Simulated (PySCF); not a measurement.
Metal–ligand bonds in Cd(OH)1–Y. Isolated molecules, 0 K electronic values unless said otherwise. One relaxed conformer stands for each flexible species; it need not be the lowest. Multiplicities are imposed; where one is given, others were not computed. Strings in code marks are SMILES.

Computed with TPSSh-D3(BJ)/def2-TZVP // TPSS-D3(BJ)/def2-SVP (PySCF). 

| species | HOMO–LUMO gap (eV) | charge on the central atom (Mulliken) (e) | HOMO (eV) |
|---|---|---|---|
| ligand removed as a radical ([Cd(OH)]) | – | … | – |
| Y = F ([Cd(OH)(F)]) | 5.21 | 0.95 | -7.54 |
| Y = Br ([Cd(OH)(Br)]) | … | 0.80 | -7.36 |
| Y = OH ([Cd(OH)2]) | … | 0.85 | … |
| Y = NH2 ([Cd(OH)(NH2)]) | … | 0.78 | -6.41 |
| Y = CH3 ([Cd(OH)(CH3)]) | 5.73 | 0.71 | -6.67 |
| Y = OCH3 ([Cd(OH)(OCH3)]) | 4.53 | 0.83 | -6.43 |
| Y = N(CH3)2 ([Cd(OH)(N(CH3)2)]) | 3.71 | 0.72 | -5.11 |

Question: Fill in the missing entries.

Answer: 
- ligand removed as a radical ([Cd(OH)]), charge on the central atom (Mulliken) (e): 0.42
- Y = Br ([Cd(OH)(Br)]), HOMO–LUMO gap (eV): 5.00
- Y = OH ([Cd(OH)2]), HOMO–LUMO gap (eV): 5.26
- Y = OH ([Cd(OH)2]), HOMO (eV): -7.15
- Y = NH2 ([Cd(OH)(NH2)]), HOMO–LUMO gap (eV): 5.00
